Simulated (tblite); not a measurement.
C7H10OSSi.
Geometry (GFN2-xTB, Å), atoms numbered from 1 in this order:
```
atom  x, y, z in Å
C1     0.1331    3.0882   -1.0537
C2    -0.1888    1.9812   -0.7140
C3    -0.6158    0.7097   -0.2807
C4     0.1221   -0.3962   -0.4058
S5     1.7437   -0.3627   -1.2290
C6     2.6516    0.1574    0.3032
O7     2.1005   -1.7669   -1.4479
C8    -0.4079   -1.7036    0.0700
Si9   -2.1312   -1.2792    0.7744
C10   -1.9700    0.5846    0.3733
H11    0.4281    4.0445   -1.3680
H12    2.3047    1.1477    0.5745
H13    3.7102    0.1749    0.0655
H14    2.4632   -0.5569    1.0971
H15    0.2763   -2.1344    0.8043
H16   -0.4245   -2.4105   -0.7616
H17   -2.2245   -1.5281    2.2152
H18   -3.2225   -1.9196    0.0399
H19   -2.7365    0.9504   -0.3118
H20   -2.0170    1.2304    1.2520
```

Level: GFN2-xTB in tblite, geometry and Hessian alike; calculated harmonic values, unscaled, isolated species. Against measured fundamentals such values can be off by several per cent, at times by over 20. Modes of hydrogen on silicon can be 10 to 20 % off. One conformer, not necessarily the lowest.

Harmonic wavenumbers (cm⁻¹): 36.9, 41.3, 89.4, 95.7, 148.0, 150.1, 168.3, 236.3, 278.5, 329.9, 377.7, 389.3, 414.8, 450.2, 477.1, 486.1, 522.8, 626.1, 645.0, 646.4, 655.4, 668.3, 735.6, 746.2, 762.3, 766.9, 771.5, 875.1, 882.2, 930.1, 1078.8, 1086.8, 1101.9, 1130.2, 1156.1, 1213.9, 1252.5, 1275.7, 1438.2, 1450.9, 1455.1, 1459.1, 1662.5, 2243.4, 2254.5, 2272.2, 2951.7, 2962.8, 2984.5, 2987.4, 3050.6, 3061.2, 3074.2, 3395.4.

A = 1265, B = 850.6, C = 569.6 MHz; mass 170.022 u (most abundant isotopes); point group C1, symmetry number 1.

What is the zero-point energy?

½Σν̃ = 31202 cm⁻¹ = 89.21 kcal/mol.

Entropy at 500 K, 1 bar (ideal gas, RRHO, classical rotation)?

Translation 43.89, rotation 32.18, vibration 65.78: S = 141.9 cal/(mol K).

And Cp and H(500 K) − H(0)?

Cp = 67.24 cal/(mol K), of which vibrations give 59.29 (their classical limit is 54 R = 107.3); H(500 K) − H(0) = 20.36 kcal/mol without the zero-point energy, 16.38 from vibrations.

Blend soft modes into free rotors: weight 1/[1 + (100 cm⁻¹/ν̃)⁴] for the oscillator and the rest for a rotor with moment μB/(μ + B), μ = h/(8π²ν), B = 10⁻⁴⁴ kg m². What vibrational entropy results?

60.15 cal/(mol K) in place of 65.78, which changes −T·S at 500 K by +2.82 kcal/mol.

What must be added to the electronic energy to get the Gibbs energy at 500 K and 1 bar?

ZPE + [H(500 K) − H(0)] − T·S = 89.21 + 20.36 − 70.93 = 38.64 kcal/mol.

Hindered rotation and anharmonicity are outside this model. Other conformers, if any are populated, would add a mixing term that is left out. The structure is chiral; the term R ln 2 for an equal mix with its mirror image is left out.

Hardware: one thread of an Arm Neoverse N1, on a shared host. Cost: 1.9 s. This covers the Hessian and the dipole derivatives.
